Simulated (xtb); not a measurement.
xtb input (GFN1-xTB):

```bash
xtb mol.xyz --gfn 1 --sp --chrg 0 --uhf 0
```
mol.xyz:
```
2

Cs    -0.00000000    -0.00000000    -0.69879311
Cl     0.00000000     0.00000000     2.26080125
```

End of the output:

```
         :::::::::::::::::::::::::::::::::::::::::::::::::::::
         ::                     SUMMARY                     ::
         :::::::::::::::::::::::::::::::::::::::::::::::::::::
         :: total energy              -4.589763768163 Eh    ::
         :: gradient norm              0.009768549788 Eh/a0 ::
         :: HOMO-LUMO gap              2.921617219898 eV    ::
         ::.................................................::
         :: SCC energy                -4.590818633898 Eh    ::
         :: -> electrostatic           0.046654123211 Eh    ::
         :: repulsion energy           0.001295515436 Eh    ::
         :: dispersion energy         -0.000240649702 Eh    ::
         :: halogen bond corr.         0.000000000000 Eh    ::
         :: add. restraining           0.000000000000 Eh    ::
         :: total charge              -0.000000000000 e     ::
         :::::::::::::::::::::::::::::::::::::::::::::::::::::

           -------------------------------------------------
          |                Property Printout                |
           -------------------------------------------------

    * Orbital Energies and Occupations

         #    Occupation            Energy/Eh            Energy/eV
      -------------------------------------------------------------
         1        2.0000           -0.8057429             -21.9254
         2        2.0000           -0.4184319             -11.3861
         3        2.0000           -0.4184319             -11.3861
         4        2.0000           -0.4146430             -11.2830 (HOMO)
         5                         -0.3072756              -8.3614 (LUMO)
         6                         -0.2185171              -5.9462
         7                         -0.2185171              -5.9462
         8                         -0.1304687              -3.5502
         9                          0.0638863               1.7384
        10                          0.0638863               1.7384
        11                          0.0643133               1.7501
        12                          0.0643133               1.7501
        13                          0.0645690               1.7570
      -------------------------------------------------------------
                  HL-Gap            0.1073675 Eh            2.9216 eV
             Fermi-level           -0.3609593 Eh           -9.8222 eV

  Mulliken/CM5 charges         n(s)   n(p)   n(d)
     1Cs    0.75812  0.90214   0.011  0.231  0.000
     2Cl   -0.75812 -0.90214   1.906  5.852 -0.000

Wiberg/Mayer (AO) data.
largest (>0.10) Wiberg bond orders for each atom

 ---------------------------------------------------------------------------
     #   Z sym  total        # sym  WBO       # sym  WBO       # sym  WBO
 ---------------------------------------------------------------------------
     1  55 Cs   0.464 --     2 Cl   0.464
     2  17 Cl   0.464 --     1 Cs   0.464
Note: The following floating-point exceptions are signalling: IEEE_DENORMAL
normal termination of xtb
 ---------------------------------------------------------------------------

Topologies differ in total number of bonds
Writing topology from bond orders to xtbtopo.mol

 dipole moment from electron density (au)
     X       Y       Z
  -0.0000   0.0000  -4.9147  total (Debye):   12.492

           -------------------------------------------------
          | TOTAL ENERGY               -4.589763768163 Eh   |
          | GRADIENT NORM               0.009768549788 Eh/α |
          | HOMO-LUMO GAP               2.921617219898 eV   |
           -------------------------------------------------

------------------------------------------------------------------------
------------------------------------------------------------------------
 total:
 SCF:
```
